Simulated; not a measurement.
Ideal-gas functions of C2H4Cl2Sn (`C=[CH][SnH]([Cl])[Cl]`) at 800 K and 1 bar, from a frequency run at PBE0-D4/def2-TZVP.

Molar mass 217.67 g/mol, point group C1 (symmetry number 1), electronic degeneracy 1, moments of inertia 253.395, 345.383, 485.72 u Å². Harmonic wavenumbers (cm⁻¹, unscaled): 60, 101, 110, 140, 292, 368, 376, 471, 540, 571, 591, 1003, 1011, 1029, 1266, 1433, 1664, 1975, 3133, 3172, 3220.

Use S(trans) = R[1.5 ln M + 2.5 ln T − 1.1517]; rotational temperatures θ = 24.2544 K / I; S(rot) = R[ln(√π/σ · √(T³/θAθBθC)) + 1.5]; for each mode x = 1.438777 ν̃/T, S = R[x/(eˣ − 1) − ln(1 − e⁻ˣ)] and H = RT x/(eˣ − 1); 1 cm⁻¹ = 0.0119627 kJ/mol; R = 8.31446 J/(mol·K).

Question: By hand: the entropy, in J/(mol·K).

Answer: Translation 196.5. Rotation: θ = 0.0957, 0.0702, 0.0499 K, giving 133.9. Vibration, mode by mode: 26.83, 22.51, 21.80, 19.80, 13.76, 11.90, 11.72, 9.94, 8.88, 8.45, 8.19, 4.45, 4.40, 4.29, 3.06, 2.42, 1.74, 1.11, 0.20, 0.19, 0.17, in all 185.8. Electronic 0.0. Sum 516.2 J/(mol·K).

Question: By hand: H − E and G − E in kJ/mol, counted from the electronic energy.

Answer: Zero-point energy ½ × 22526 × 0.0119627 = 134.7; thermal vibration 66.6; translation, rotation and pV give 4 RT = 26.6. H − E = 227.9 kJ/mol, and G − E = 227.9 − 800 × 516.2/1000 = -185.1 kJ/mol.

Vibration gives 36 % of the entropy, 90.9 J/(mol·K) of it from the modes under 150 cm⁻¹: soft modes count most, and the harmonic formula is weakest for them. The sum counts one conformer and one mirror image; others add a mixing term.

Wall times of runs on this molecule (9 atoms): PBE0-D4/def2-TZVP relaxation, 35 s; PBE0-D4/def2-TZVP vibrational analysis, 2.5 min. They ran on 4 threads of Arm Neoverse V2. The hosts were shared, so the times are rough. The program was a development build.
